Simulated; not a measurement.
The numbers below are computed, except where a source is named.
All-electron atom: U in [Rn] 5f3 6d1 7s2. Code: a radial shooting solver on a logarithmic mesh with Libxc functionals. Model: scalar-relativistic Kohn-Sham, Slater X-alpha with alpha = 0.897, spin-polarised, spherical densities, finite nucleus; open shells are filled with parallel spins first (spin-orbit coupling, left out, can overturn this in heavy ions); Fermi nuclear charge, rms radius 5.8571 fm.

Radial electron density D(r) = 4 pi r^2 rho(r):

| r (bohr) | D(r) (e/bohr) | spin D(r) |
|---|---|---|
| 0.001965 | 50.28 | 0.0000297 |
| 0.002306 | 59.81 | 0.0000330 |
| 0.002706 | 70.35 | 0.0000350 |
| 0.003176 | 81.66 | 0.0000345 |
| 0.003727 | 93.38 | 0.0000296 |
| 0.004373 | 104.9 | 0.0000175 |
| 0.005132 | 115.5 | -0.00000606 |
| 0.006023 | 124.3 | -0.0000467 |
| 0.007124 | 130.6 | -0.000116 |
| 0.008361 | 133.0 | -0.000217 |
| 0.009811 | 131.9 | -0.000364 |
| 0.01151 | 127.7 | -0.000566 |
| 0.01351 | 122.1 | -0.000830 |
| 0.01586 | 117.8 | -0.00115 |
| 0.01861 | 117.8 | -0.00149 |
| 0.02184 | 124.5 | -0.00181 |
| 0.02562 | 138.5 | -0.00198 |
| 0.03007 | 156.8 | -0.00186 |
| 0.03529 | 173.4 | -0.00126 |
| 0.04141 | 181.3 | 0.0000238 |
| 0.0486 | 176.4 | 0.00227 |
| 0.05703 | 161.7 | 0.00607 |
| 0.06692 | 147.3 | 0.0129 |
| 0.07853 | 144.6 | 0.0264 |
| 0.09216 | 156.5 | 0.0535 |
| 0.1082 | 171.8 | 0.104 |
| 0.1269 | 172.3 | 0.189 |
| 0.1489 | 150.8 | 0.311 |
| 0.1748 | 121.4 | 0.451 |
| 0.2051 | 107.2 | 0.567 |
| 0.2407 | 114.9 | 0.595 |
| 0.2825 | 126.0 | 0.488 |
| 0.3315 | 117.8 | 0.266 |
| 0.389 | 89.73 | 0.0454 |
| 0.4565 | 60.45 | 0.00499 |
| 0.5357 | 44.83 | 0.291 |
| 0.6286 | 40.33 | 0.907 |
| 0.7377 | 36.46 | 1.67 |
| 0.8657 | 28.85 | 2.28 |
| 1.016 | 20.55 | 2.54 |
| 1.202 | 14.61 | 2.43 |
| 1.41 | 11.31 | 2.07 |
| 1.655 | 8.661 | 1.63 |
| 1.942 | 6.023 | 1.23 |
| 2.279 | 3.782 | 0.903 |
| 2.675 | 2.302 | 0.652 |
| 3.139 | 1.487 | 0.442 |
| 3.683 | 1.017 | 0.262 |
| 4.322 | 0.6697 | 0.122 |
| 5.072 | 0.3860 | 0.0354 |
| 5.952 | 0.1837 | -0.000792 |
| 6.985 | 0.06973 | -0.00718 |
| 8.197 | 0.02054 | -0.00416 |
| 9.619 | 0.004583 | -0.00138 |
| 11.29 | 0.0007533 | -0.000297 |

D(r) has 4 maxima, at r = 0.00856, 0.0424, 0.118, 0.292 bohr, and minima at 0.0172, 0.0743, 0.208 bohr, inside which lie 1.83, 10.80, 30.20 electrons.

The run behind this needed 0.4 s of wall time on one thread (processor not recorded).
